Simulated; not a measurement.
At2+, configuration [Hg] 6p3.

Calculated with a radial shooting solver on a logarithmic mesh with Libxc functionals: scalar-relativistic Kohn-Sham, SCAN, spin-polarised, spherical densities, finite nucleus; open shells are filled with parallel spins first (spin-orbit coupling, left out, can overturn this in heavy ions); meta-GGA in the generalised Kohn-Sham scheme; Fermi nuclear charge, rms radius 5.5391 fm.

Energy parts (eV):
| part | energy |
|---|---|
| total | -622118.99 |
| kinetic | 710289.03 |
| electron-nucleus | -1556861.39 |
| Hartree | 235668.80 |
| exchange-correlation | -11215.42 |

Orbitals (lengths in bohr, moments of r in powers of bohr; r(max) is where P^2 peaks):
orbital  occ.  eigenvalue (eV)    r(max)      <r>
1s up       1        -95987.16  0.009300  0.01529
1s down     1        -95987.09  0.009300  0.01529
2s up       1        -17449.75   0.05428  0.06428
2s down     1        -17449.71   0.05428  0.06428
2p up       3        -14844.27   0.04555  0.05882
2p down     3        -14844.21   0.04555  0.05882
3s up       1        -4286.330    0.1531   0.1658
3s down     1        -4286.283    0.1531   0.1658
3p up       3        -3543.383    0.1540   0.1684
3p down     3        -3543.327    0.1540   0.1684
3d up       5        -2817.434    0.1258   0.1529
3d down     5        -2817.371    0.1258   0.1529
4s up       1        -1031.455    0.3434   0.3631
4s down     1        -1031.392    0.3435   0.3631
4p up       3        -787.0907    0.3633   0.3880
4p down     3        -787.0352    0.3633   0.3880
4d up       5        -513.5933    0.3683   0.4063
4d down     5        -513.5112    0.3683   0.4062
4f up       7        -215.5835    0.3280   0.4178
4f down     7        -215.4589    0.3280   0.4177
5s up       1        -208.6519    0.7364   0.7898
5s down     1        -208.6309    0.7365   0.7910
5p down     3        -138.3948    0.8210   0.8948
5p up       3        -138.3111    0.8198   0.8947
5d up       5         -59.4489    0.9603    1.122
5d down     5         -59.1304    0.9605    1.112
6s up       1         -38.9195     1.709    1.911
6s down     1         -36.2106     1.682    1.869
6p up       3         -24.5910     2.060    2.330

The highest occupied level is 6p up at -24.591 eV. The density falls to 0.001 e/bohr^3 at r = 4.00 bohr. The spin density at the nucleus is -23.53 e/bohr^3 (1s -0.92, 2s 0.37, 3s 1.93, 4s 3.00, 5s 12.23, 6s -40.15).

Empty levels of this run are not shown, since the potential may be unsettled where no density lies.

The run behind this needed 0.5 s of wall time on one thread (processor not recorded).
